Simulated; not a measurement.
Q: Coulomb parameter of the 5f shell of the einsteinium ion Es2+ in the model configuration [Rn] 5f9 6d2, as a second difference U = [E(n + 0.5) + E(n - 0.5) - 2 E(n)] / (0.5)^2 with all orbitals relaxed. "Bare": the charge of the atom changes with n. "Screened": the 6d shell takes up the change at fixed total charge, which measures U(5f,5f) + U(6d,6d) - 2 U(5f,6d). Method: scalar-relativistic Kohn-Sham, r2SCAN, spin-unpolarised, spherical densities, finite nucleus; meta-GGA in the generalised Kohn-Sham scheme; Fermi nuclear charge, rms radius 5.85 fm (estimated from 0.836 A^(1/3) + 0.57 fm); computed with a radial shooting solver on a logarithmic mesh with Libxc functionals. Estimate both.

A: U(bare) = 14.582 eV, U(screened by 6d) = 3.175 eV, against the Slater integral F0(5f,5f) = 23.231 eV with frozen orbitals.

Cost: 5 timed runs behind this took 0.16 to 0.17 s of wall time each (median 0.16 s), on one thread (processor not recorded).
